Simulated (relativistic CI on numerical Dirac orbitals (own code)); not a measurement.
# No4+: 4f photoemission

Computed with this model: Dirac-Coulomb-Breit CI, KLI orbitals optimised for each configuration, model QED, multiplet model of photoemission in the sudden approximation, unscaled Slater integrals; configurations [Rn] 5f12 → [Xe] 4f13 5d10 5f12 6s2 6p6; 80 K; Lorentzian 0.5 eV and Gaussian 0.6 eV FWHM. Energies are those of the free ion, without screening or charge transfer. The energies are binding energies and can lie tens of eV above those of solids. S is read from ⟨S²⟩ = S(S + 1).

Field parameters in Wybourne normalisation; cubic f-shell fields have B⁴₄ = √(5/14) B⁴₀ and B⁶₄ = −√(7/2) B⁶₀. The field is a parameter set, without covalency.

free ion: ground-state S = 0.98, centroid 692.50 eV. Peaks (eV, height): 682.3 (100), 686.3 (27), 688.4 (15), 690.5 (9), 704.3 (71), 705.6 (69).

Oh, B40 = -8860, B60 = -720 cm⁻¹: ground-state S = 0.98, centroid 692.50 eV. Peaks (eV, height): 682.0 (100), 686.5 (27), 688.3 (15), 690.6 (8), 704.4 (76), 705.7 (63).

Strongest unbroadened transitions for Oh, B40 = -8860, B60 = -720 cm⁻¹:

| Energy (eV) | Relative strength |
| --- | --- |
| 681.34 | 43.3 |
| 681.40 | 81.2 |
| 681.80 | 100.0 |
| 681.93 | 49.6 |
| 681.95 | 30.7 |
| 682.05 | 33.0 |
| 682.44 | 87.4 |
| 682.46 | 31.7 |
| 682.52 | 36.3 |
| 703.38 | 39.8 |
| 703.48 | 49.1 |
| 704.18 | 38.0 |
| 704.27 | 57.8 |
| 704.40 | 44.4 |
| 704.47 | 32.5 |
| 704.57 | 35.1 |
| 705.64 | 53.6 |
| 705.66 | 66.2 |
